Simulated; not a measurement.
Two structures of C2H9AlClN, singlet, reached by relaxing down either side of one saddle point (PBE0-D4/def2-TZVP). Energies are electronic, without zero-point energy. Basis: def2-TZVPP and def2-QZVPP; cores frozen in the correlated methods. Extrapolation: Hartree–Fock as exp(−7.88 √X), correlation as X^−2.97. First:

Al1  (0.147, -0.304, 0.418)
C2  (-0.197, 1.400, 1.327)
C3  (-1.315, -1.391, -0.309)
Cl4  (1.786, -1.448, 1.249)
H5  (2.002, 0.784, -0.991)
N6  (1.169, 0.273, -1.264)
H7  (-0.858, 2.057, 0.750)
H8  (0.721, 1.957, 1.540)
H9  (-0.688, 1.232, 2.291)
H10  (-0.955, -2.228, -0.916)
H11  (-1.912, -1.827, 0.498)
H12  (-2.006, -0.806, -0.926)
H13  (1.474, -0.553, -1.769)
H14  (0.632, 0.854, -1.899)
(Å)

Second:

```xyz
14
angstrom
Al 0.5206 -1.0445 -0.3681
C -0.0515 1.7091 1.3030
C -1.4012 -1.2827 -0.3520
Cl 1.7179 -1.8283 1.1825
H 0.4916 1.7092 0.3554
N 1.4020 -0.2888 -1.6933
H -1.1232 1.6558 1.1148
H 0.1794 2.6313 1.8355
H 0.2595 0.8635 1.9185
H -1.6674 -2.2948 -0.6716
H -1.8079 -1.1457 0.6528
H -1.9036 -0.5814 -1.0231
H 2.4047 -0.2076 -1.7368
H 0.9795 0.1050 -2.5178
```

Which bonds change from the first to the second?

C₂H₆AlCl ([CH3][Al]([CH3])[Cl]) + NH₃ → CH₅AlClN ([CH3][Al]([NH2])[Cl]) + CH₄; bonds formed: C2–H5; dative contacts that become bonds: Al1–N6; bonds broken: Al1–C2, H5–N6.

Give the saddle point's structure and its height above each. (To be estimated.)

By the calculation: 35.70 kcal/mol above the first and 31.78 kcal/mol above the second (CCSD(T) at an estimated basis limit (MP2 extrapolated from triple and quadruple zeta, plus CCSD(T) − MP2 in triple zeta)).
```tsv
atom	x (Å)	y (Å)	z (Å)
Al1	0.2863	-0.6113	0.1179
C2	0.0937	1.3579	0.9700
C3	-1.4674	-1.3564	-0.2546
Cl4	1.6785	-1.6717	1.3257
H5	0.7673	1.0729	-0.2462
N6	1.2126	0.3001	-1.2623
H7	-0.7703	1.9482	0.6583
H8	0.8778	2.0278	1.3320
H9	-0.2151	0.7959	1.8656
H10	-1.3821	-2.3234	-0.7592
H11	-2.0343	-1.5239	0.6656
H12	-2.0667	-0.7017	-0.8944
H13	2.2163	0.2149	-1.3480
H14	0.8036	0.4707	-2.1706
```

No T1 diagnostic of these runs exceeds 0.010.

The step is the kind of exchange with an N–H group that builds nitride films in atomic layer and chemical vapour deposition.

Labels in which every atom is bracketed show which atoms are joined, not bond orders.

For scale, one of the runs: CCSD(T)/def2-TZVPP, 303 basis functions, launched by `dft run in.yaml --threads 8 --pin off --events-out ev --progress --plain --max-ram 19148MiB`. Time: 55 s of wall clock on 8 CPU threads of an Intel Xeon 6975P-C; the host was shared. Peak host memory: 11 GiB.
